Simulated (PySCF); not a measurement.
Someone meant to run PBE/STO-3G (PySCF) on disilicic acid (H$_{6}$O$_{7}$Si$_{2}$), singlet, geometry from GFN2-xTB.

The PySCF input:
```python
from pyscf import gto, scf, dft

mol = gto.Mole()
mol.atom = '''
    O     2.79480622    0.38354433    0.45298601
    Si    1.39657057   -0.42578146    0.36005253
    O     1.40826964   -1.47604778   -0.86558218
    O     1.17840500   -1.21446863    1.75406439
    O     0.20610636    0.67775399    0.12016386
    Si   -1.33571732    0.52713486   -0.32668733
    O    -1.77408327    1.90023071   -1.07930675
    O    -1.43148514   -0.79897765   -1.27015769
    O    -2.37053550    0.29451132    0.89627042
    H     3.12550669    0.82125491   -0.32565780
    H     0.54854301   -1.73427827   -1.19805730
    H     1.34739105   -0.75841879    2.57348028
    H    -1.17309060    2.29927317   -1.70145853
    H    -2.29689945   -1.17392058   -1.41271921
    H    -2.49526227    0.99477171    1.52979510
'''
mol.basis = 'sto-3g'
mol.verbose = 5
mol.build()

mf = dft.RKS(mol)
mf.xc = 'pbe'
mf.max_cycles = 200
mf.conv_tol = 1e-2
mf.kernel()
mf.analyze()
```

It wrote (shortened):

```
PySCF version 2.14.0

[INPUT] verbose = 5
[INPUT] max_memory = 4000
[INPUT] num. atoms = 15
[INPUT] num. electrons = 90
[INPUT] charge = 0
[INPUT] spin (= nelec alpha-beta = 2S) = 0
[INPUT] symmetry False subgroup None
[INPUT] Mole.unit = angstrom
[INPUT] Symbol           X                Y                Z      unit          X                Y                Z       unit  Magmom
[...]
[INPUT] ---------------- BASIS SET ----------------
[INPUT] l, kappa, [nprim/nctr], expnt,             c_1 c_2 ...
[INPUT] Si
[...]
                                74.28083305       0.5353281423
                                20.10329229       0.4446345422
[...]
                                5.389706871       0.3995128261
                                1.752899952       0.7001154689
[...]
                                0.4125648801      0.2255954336
                                0.1614750979      0.900398426
[...]
                                5.389706871       0.6076837186
                                1.752899952       0.3919573931
[...]
                                0.4125648801      0.5951670053
                                0.1614750979      0.462001012
[INPUT] O
[...]
                                23.808861         0.53532814
                                6.4436083         0.44463454
[...]
                                1.1695961         0.39951283
                                0.380389          0.70011547
[...]
                                1.1695961         0.60768372
                                0.380389          0.39195739
[INPUT] H
[...]
                                0.62391373        0.53532814
                                0.1688554         0.44463454

nuclear repulsion = 746.769720017538
number of shells = 37
number of NR pGTOs = 177
number of NR cGTOs = 59
basis = sto-3g
ecp = {}

******** <class 'pyscf.dft.rks.RKS'> ********
method = RKS
initial guess = minao
damping factor = 0
level_shift factor = 0
DIIS = <class 'pyscf.scf.diis.CDIIS'>
diis_start_cycle = 1
diis_space = 8
diis_damp = 0
SCF conv_tol = 0.01
SCF conv_tol_grad = None
SCF max_cycles = 50
direct_scf = True
direct_scf_tol = 1e-13
XC library pyscf.dft.libxc version 7.1.2
    S. Lehtola, C. Steigemann, M. J. T. Oliveira, and M. A. L. Marques,  SoftwareX 7, 1–5 (2018)
XC functionals = pbe
    J. P. Perdew, K. Burke, and M. Ernzerhof,  Phys. Rev. Lett. 77, 3865 (1996)
    J. P. Perdew, K. Burke, and M. Ernzerhof,  Phys. Rev. Lett. 78, 1396 (1997)
[...]
converged SCF energy = -1094.28821619459
Total Energy =                       -1094.288216194587903
[...]
4 O 2px          0.13240   0.04853  -0.00566  -0.40324
4 O 2py         -0.12208  -0.02723  -0.12428   0.09227
4 O 2pz         -0.08820   0.05158  -0.08802  -0.17094
5 Si 1s         -0.00013  -0.00015   0.00012  -0.00026
5 Si 2s          0.00092   0.00163  -0.00089   0.00182
5 Si 3s         -0.04903  -0.04127   0.04572  -0.09882
5 Si 2px        -0.00896  -0.00387   0.01106   0.01687
5 Si 2py        -0.00522  -0.01338  -0.01719   0.00258
5 Si 2pz        -0.00233   0.00311  -0.00344  -0.00185
5 Si 3px         0.21825   0.11365  -0.30242  -0.45299
5 Si 3py         0.14863   0.34178   0.43049  -0.08688
5 Si 3pz         0.06418  -0.07085   0.09924   0.03653
6 O 1s           0.00058   0.00072   0.00003  -0.00096
6 O 2s          -0.02150  -0.02805  -0.00934   0.02735
6 O 2px         -0.08510  -0.02469   0.13843   0.13654
6 O 2py         -0.05273   0.10826   0.23399   0.02490
6 O 2pz          0.00542  -0.13224  -0.30882  -0.02403
7 O 1s          -0.00101  -0.00115  -0.00015   0.00081
7 O 2s           0.03386   0.04159   0.01668  -0.02647
7 O 2px         -0.05814  -0.02536   0.26494   0.11571
7 O 2py          0.09995   0.09506   0.16054   0.03266
7 O 2pz          0.06888   0.12642   0.14857  -0.01270
8 O 1s           0.00029   0.00034   0.00133   0.00053
8 O 2s          -0.00826  -0.00706  -0.04625  -0.02972
8 O 2px          0.01895   0.07514  -0.02640  -0.01528
8 O 2py         -0.09635  -0.15954  -0.09577   0.05841
8 O 2pz         -0.15499  -0.17188   0.12191   0.18863
9 H 1s          -0.29203   0.32943  -0.04674  -0.05155
10 H 1s          0.32962   0.29723  -0.12289   0.20431
11 H 1s         -0.06693   0.08837  -0.16853   0.12607
12 H 1s          0.06596  -0.10943  -0.31348  -0.07030
13 H 1s          0.00752   0.02979   0.25389   0.06737
14 H 1s          0.14416   0.19112  -0.03109  -0.12321
 ** Mulliken pop on meta-lowdin orthogonal AOs  **
 ** Mulliken pop  **
 ** Mulliken atomic charges  **
charge of    0O =     -0.36160
charge of    1Si =      0.83486
charge of    2O =     -0.37072
charge of    3O =     -0.37628
charge of    4O =     -0.32538
charge of    5Si =      0.80335
charge of    6O =     -0.35556
charge of    7O =     -0.33802
charge of    8O =     -0.38418
charge of    9H =      0.14742
charge of   10H =      0.15082
charge of   11H =      0.15037
charge of   12H =      0.13911
charge of   13H =      0.13489
charge of   14H =      0.15093
Dipole moment(X, Y, Z, Debye): -0.68838,  2.25224, -0.61218
```

Problem. Find the mistake and give the fix.

Solution. mf.max_cycles is no attribute (max_cycle is), and conv_tol is loose. The run ends without an error, but with the wrong result: -1094.28822 Eh against -1094.29439 Eh for the correct input (3.87 kcal/mol). Mend: drop both lines.
```diff
 mf.xc = 'pbe'
-mf.max_cycles = 200
-mf.conv_tol = 1e-2
 mf.kernel()
```
